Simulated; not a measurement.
Reaction (substitution at a C–C bond): `CC([SiH3])CF` + `BO` → `BOC(C)[SiH3]` + `CF`

Program: an electronic-structure code. Geometries: PBE0-D4/def2-TZVP. ΔE: electronic, gas phase. CBS: MP2 limit from def2 TZ/QZ plus the TZ coupled-cluster correction, frozen cores. This one scheme is used for every species. DFT in def2-TZVPP. B3LYP here is the variant with VWN-RPA as its local correlation; programs differ in this. Each species was taken in one conformer, which may not be the lowest.

CCSD(T)/CBS gives +60.4 kJ/mol.

(1) Another level gave +59.6 kJ/mol. Which?
A. MP2/def2-TZVPP
B. PBE/def2-TZVPP
C. B3LYP/def2-TZVPP
D. PBE0-D4/def2-TZVPP

Largest T1 diagnostic among the species: 0.014.

Answers

(1) D. PBE0-D4 59.6, B3LYP 50.1, PBE 55.1, MP2/def2-TZVPP 65.5 kJ/mol.

From PBE to PBE0 (25 % exact exchange), in def2-TZVPP and without D4, ΔE moves by +4.1 kJ/mol. In def2-TZVPP, CCSD(T) changes the Hartree–Fock value by +8.2 kJ/mol (the triples alone add +0.0 kJ/mol) and MP2 changes it by +13.6 kJ/mol.

CCSD(T)/CBS has its own doubt, a few kJ/mol and more with outer-core shells, so smaller differences from it don't rank the levels.

Wall-clock times of runs on species here (5 to 14 atoms): PBE0-D4/def2-TZVPP single point (4 runs), 0.55 to 3.1 s each; CCSD(T)/def2-TZVPP single point (4 runs), 1.5 s to 3.6 min each. They ran on 2 to 4 threads of AMD EPYC 7B13 or Arm Neoverse V2 (where recorded). Some hosts were shared, so the times are rough. The program was a development build.
